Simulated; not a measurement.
Results of a calculation; reference values are marked as such.
K2+, configuration [Ne] 3s2 3p5 (the NIST ground configuration). Level of theory: non-relativistic Kohn-Sham, MS2 meta-GGA, spin-polarised, spherical densities, point nucleus; open shells are filled with parallel spins first; meta-GGA in the generalised Kohn-Sham scheme (a radial shooting solver on a logarithmic mesh with Libxc functionals).

X-ray form factor f0, the Fourier transform of the density (f0(0) = 17):

| sin(theta)/lambda (1/angstrom) | f0 (electrons) |
|---|---|
| 0.05 | 16.719 |
| 0.1 | 15.931 |
| 0.15 | 14.785 |
| 0.2 | 13.466 |
| 0.25 | 12.145 |
| 0.3 | 10.942 |
| 0.4 | 9.084 |
| 0.5 | 7.896 |
| 0.6 | 7.112 |
| 0.8 | 5.931 |
| 1 | 4.824 |
| 1.25 | 3.600 |
| 1.5 | 2.696 |
| 2 | 1.734 |

Run time: the run behind this took 0.09 s on one thread (processor not recorded).
